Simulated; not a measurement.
The numbers below are computed, except where a source is named.
Cl2+, configuration [Ne] 3s2 3p3. Code: a radial shooting solver on a logarithmic mesh with Libxc functionals. Model: non-relativistic Kohn-Sham, PBEsol, spin-polarised, spherical densities, point nucleus; open shells are filled with parallel spins first.

Local quantities along the radius. ELF = 1/(1 + alpha^2) is the electron localisation function; alpha = (tau - tau_W)/tau_unif compares the Pauli kinetic energy density with that of the uniform gas (summed over spins).

```
   r/bohr * ELF (the largest magnitude, 1, reaches the edge; | marks zero)
 0.003799 |                                                      *
 0.004318 |                                                      *
 0.004868 |                                                      *
 0.005533 |                                                      *
 0.006239 |                                                      *
  0.00709 |                                                      *
 0.007994 |                                                      *
 0.009086 |                                                      *
  0.01024 |                                                      *
  0.01164 |                                                      *
  0.01313 |                                                      *
  0.01492 |                                                      *
  0.01696 |                                                      *
  0.01912 |                                                      *
  0.02173 |                                                      *
   0.0245 |                                                      *
  0.02785 |                                                      *
   0.0314 |                                                      *
  0.03569 |                                                      *
  0.04024 |                                                      *
  0.04573 |                                                      *
  0.05156 |                                                     *
   0.0586 |                                                     *
  0.06607 |                                                    *
  0.07509 |                                                  *
  0.08535 |                                             *
  0.09623 |                                      *
   0.1094 |                           *
   0.1233 |                  *
   0.1402 |             *
    0.158 |            *
   0.1796 |               *
   0.2025 |                     *
   0.2302 |                              *
   0.2595 |                                     *
   0.2949 |                                           *
   0.3352 |                                             *
   0.3779 |                                              *
   0.4296 |                                              *
   0.4843 |                                            *
   0.5505 |                                    *
   0.6206 |                       *
   0.7054 |         *
   0.7953 |     *
   0.9039 |        *
    1.019 |                    *
    1.158 |                                     *
    1.306 |                                              *
    1.484 |                                                *
    1.687 |                                                *
    1.902 |                                               *
    2.162 |                                           *
    2.438 |                                     *
     2.77 |                          *
    3.124 |              *
     3.55 |    *
    4.003 |*
    4.549 *
    5.129 *
     5.83 *
```

On this mesh the ELF has minima near r = 0.16, 0.80 bohr, which separate the shells, and maxima near 0.38 (0.86), 1.7 (0.90).

Self-consistent cycle (total energy in hartree, residual of the potential): 1: -456.999316, 3e+00; 2: -457.614127, 2e+00; 3: -457.935542, 1e-01; 4: -457.936054, 5e-02; 5: -457.936231, 6e-03; 6: -457.936234, 4e-04; 7: -457.936234, 1e-04; 8: -457.936234, 8e-06; 9: -457.936234, 1e-07; 10: -457.936234, 6e-08; 11: -457.936234, 3e-08; 12: -457.936234, 9e-10.

The calculation behind this took 0.12 s on one thread (processor not recorded).
